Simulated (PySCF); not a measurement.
**Magnetic susceptibility: `CC(C)CCC(=O)F`, C$_{6}$H$_{11}$FO**

Geometry:
```csv
atom,x (Å),y (Å),z (Å)
C1,-1.819,1.282,0.452
C2,-0.896,0.066,0.429
C3,-1.501,-1.031,-0.446
C4,0.491,0.487,-0.066
C5,1.533,-0.624,0.044
C6,2.898,-0.137,-0.292
O7,3.283,0.934,-0.598
F8,3.802,-1.166,-0.206
H9,-1.415,2.061,1.095
H10,-2.803,1.009,0.825
H11,-1.934,1.690,-0.550
H12,-0.800,-0.316,1.452
H13,-1.544,-0.707,-1.483
H14,-0.923,-1.949,-0.392
H15,-2.513,-1.254,-0.117
H16,0.423,0.813,-1.105
H17,0.836,1.341,0.520
H18,1.308,-1.457,-0.628
H19,1.566,-1.031,1.059
```

Method: GIAO HCTH407/cc-pVDZ magnetisability, rotational g tensor and spin-rotation constants, non-relativistic, gas phase in PySCF. Geometry: GFN2-xTB.

(1) How diamagnetic is it, and how anisotropic?

(2) Split it along the inertial axes a, b, c into diamagnetic and paramagnetic parts about the centre of mass, with the quadrupole moment.

(3) And the rotational g tensor?

## Answers

(1) Isotropic -1272 × 10⁻³⁰ J/T², or -76.6 × 10⁻⁶ cm³/mol; principal values -1335, -1268, -1214 × 10⁻³⁰ J/T², anisotropy 105 × 10⁻³⁰ J/T² (root of half the summed squared differences of the principal values). The susceptibility is in cgs units.

(2) 
```
axis  χ (10⁻⁶ cm³/mol)  diamagnetic (10⁻⁶ cm³/mol)  paramagnetic (10⁻⁶ cm³/mol)  summed x² of all electrons (Å²)  quadrupole Θ (D Å)
   a             -76.2                      -380.8                        304.6                            318.3               -6.65
   b             -74.3                     -1450.1                       1375.7                             66.3               +0.53
   c             -79.3                     -1631.5                       1552.2                             23.5               +6.12
```
Anisotropies 2χaa − χbb − χcc = +1.1 and 2χbb − χaa − χcc = +6.9 × 10⁻⁶ cm³/mol. Θ is traceless in Buckingham's convention.

(3) 
| axis | rotational constant (GHz) | g | nuclear part | electronic part |
| --- | --- | --- | --- | --- |
| a | 4.5530 | -0.0218 | 0.6298 | -0.6516 |
| b | 0.8694 | -0.0067 | 0.5553 | -0.5619 |
| c | 0.7703 | -0.0053 | 0.5564 | -0.5617 |

Asymmetric top; isotopes 12C, 19F, 1H, 16O; no vibrational averaging.

Run time: the PySCF run behind this (19 atoms in its input) took 34 s of wall time on one thread of Arm Neoverse V2, with a peak memory of 0.61 GiB. The host was shared with other jobs, which can slow a run.
